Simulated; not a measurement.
Consider the formal exchange of groups at a Ga–O bond: `C[O][GaH][OH]` + CH₄ → `C[O][GaH][CH3]` + H₂O.

Calculated with an electronic-structure code (gas phase, PBE0-D4/def2-TZVP geometries, no zero-point term in ΔE). CCSD(T)/CBS is the MP2 limit (def2-TZVPP, def2-QZVPP) plus CCSD(T) − MP2 in def2-TZVPP, frozen cores. This one scheme is used for every species. Functionals use def2-TZVPP. B3LYP here is the variant with VWN-RPA as its local correlation; programs differ in this. For Ga outer-core shells are correlated without core-valence functions, which leaves a few kJ/mol of doubt a bond. Scalar relativity is left out up to krypton. Each species was taken in one conformer, which may not be the lowest.

Is it downhill or uphill in electronic energy at CCSD(T)/CBS, and by how much? (Estimate.)

The calculation gave: Uphill: ΔE = +17.3 kcal/mol.

What do these levels give: B3LYP-D4, ωB97X-V, revPBE, PBE0, BHLYP, CAM-B3LYP, RPA@PBE/def2-TZVPP, HF/def2-SVP, MP2/def2-TZVPP, CCSD/def2-TZVPP, HF/def2-QZVPP, SCS-MP2/def2-QZVPP? (Best estimate.)

Computed: B3LYP-D4 18.9, ωB97X-V 18.9, revPBE 17.9, PBE0 17.5, BHLYP 20.0, CAM-B3LYP 20.0, RPA@PBE/def2-TZVPP 18.5, HF/def2-SVP 22.3, MP2/def2-TZVPP 19.0, CCSD/def2-TZVPP 18.7, HF/def2-QZVPP 21.6, SCS-MP2/def2-QZVPP 19.3 kcal/mol.

Largest T1 diagnostic among the species: 0.015.

Leaving LDA and LC-ωPBE aside and taking each functional with its dispersion term where it has one, the values, not all of them listed here, spread over 2.9 kcal/mol, from PBE0-D4 to B2PLYP. LDA lies −0.9 kcal/mol from PBE without D4. At CCSD(T), def2-SVP lies +4.7 kcal/mol from the extrapolated value and def2-TZVPP +1.3 kcal/mol.

Wall-clock times of runs on species here (3 to 11 atoms): PBE0-D4/def2-TZVPP single point (4 runs), 0.2 to 3.2 s each on 2 to 4 threads; PBE0-D4/def2-TZVP vibrational analysis (4 runs), 0.8 s to 2.4 min each on 2 to 4 threads, plus one NVIDIA H100 GPU for one of the runs. The processor was AMD EPYC 7R13 (where recorded). Some hosts and some GPUs were shared with other jobs. The program was a development build.
